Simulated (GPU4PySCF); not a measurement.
C₆H₁₈Ga₂O₂, neutral, multiplicity 1.

```xyz
28

Ga     0.0000     0.0000     1.4717
Ga     0.0000     0.0000    -1.4717
O     -0.9372     0.8953     0.0000
C     -1.1129     2.3014     0.0000
H     -1.6778     2.6042     0.8864
H     -1.6778     2.6042    -0.8864
H     -0.1528     2.8283     0.0000
C      1.1984     1.3149     2.3109
H      1.8627     0.8351     3.0340
H      1.8202     1.8026     1.5560
H      0.6385     2.0890     2.8428
C     -1.1984    -1.3149     2.3109
H     -0.6385    -2.0890     2.8428
H     -1.8627    -0.8351     3.0340
H     -1.8202    -1.8026     1.5560
O      0.9372    -0.8953     0.0000
C      1.1129    -2.3014     0.0000
H      1.6778    -2.6042    -0.8864
H      0.1528    -2.8283     0.0000
H      1.6778    -2.6042     0.8864
C      1.1984     1.3149    -2.3109
H      1.8627     0.8351    -3.0340
H      0.6385     2.0890    -2.8428
H      1.8202     1.8026    -1.5560
C     -1.1984    -1.3149    -2.3109
H     -0.6385    -2.0890    -2.8428
H     -1.8202    -1.8026    -1.5560
H     -1.8627    -0.8351    -3.0340
```

The structure is a stationary point at ωB97X-D3(BJ)/def2-TZVP. The isomer is the one that the SMILES or the coordinates give; other isomers of the formula were not compared. One conformer was computed; it need not be the lowest.

The numbers are results of PBE/pcSseg-1 run with GPU4PySCF, not measurements. Non-relativistic, no solvent.

**Question.** Give the absolute GIAO shielding of each atom: isotropic value and principal components (ppm). (The exact figures need the calculation; the answer reports its results.)

**Answer.** 
| atom | σ(iso) | σ11 | σ22 | σ33 | span |
|---|---|---|---|---|---|
| Ga1 | 1272.9 | 1073.6 | 1115.8 | 1629.4 | 555.8 |
| Ga2 | 1272.9 | 1073.6 | 1115.8 | 1629.4 | 555.8 |
| O3 | 295.1 | 215.4 | 315.4 | 354.4 | 139.0 |
| C4 | 125.8 | 98.3 | 99.8 | 179.3 | 81.1 |
| H5 | 28.0 | 23.3 | 24.9 | 35.8 | 12.5 |
| H6 | 28.0 | 23.3 | 24.9 | 35.8 | 12.5 |
| H7 | 27.7 | 24.4 | 24.7 | 34.2 | 9.8 |
| C8 | 191.0 | 185.0 | 192.2 | 195.9 | 10.9 |
| H9 | 31.6 | 26.7 | 28.3 | 39.8 | 13.1 |
| H10 | 31.5 | 25.8 | 30.7 | 38.0 | 12.2 |
| H11 | 31.7 | 26.9 | 28.5 | 39.7 | 12.8 |
| C12 | 191.0 | 185.0 | 192.2 | 195.9 | 10.9 |
| H13 | 31.7 | 26.9 | 28.5 | 39.7 | 12.8 |
| H14 | 31.6 | 26.7 | 28.3 | 39.8 | 13.1 |
| H15 | 31.5 | 25.8 | 30.7 | 38.0 | 12.2 |
| O16 | 295.1 | 215.4 | 315.4 | 354.4 | 139.0 |
| C17 | 125.8 | 98.3 | 99.8 | 179.3 | 81.1 |
| H18 | 28.0 | 23.3 | 24.9 | 35.8 | 12.5 |
| H19 | 27.7 | 24.4 | 24.7 | 34.2 | 9.8 |
| H20 | 28.0 | 23.3 | 24.9 | 35.8 | 12.5 |
| C21 | 191.0 | 185.0 | 192.2 | 195.9 | 10.9 |
| H22 | 31.6 | 26.7 | 28.3 | 39.8 | 13.1 |
| H23 | 31.7 | 26.9 | 28.5 | 39.7 | 12.8 |
| H24 | 31.5 | 25.8 | 30.7 | 38.0 | 12.2 |
| C25 | 191.0 | 185.0 | 192.2 | 195.9 | 10.9 |
| H26 | 31.7 | 26.9 | 28.5 | 39.7 | 12.8 |
| H27 | 31.5 | 25.8 | 30.7 | 38.0 | 12.2 |
| H28 | 31.6 | 26.7 | 28.3 | 39.8 | 13.1 |
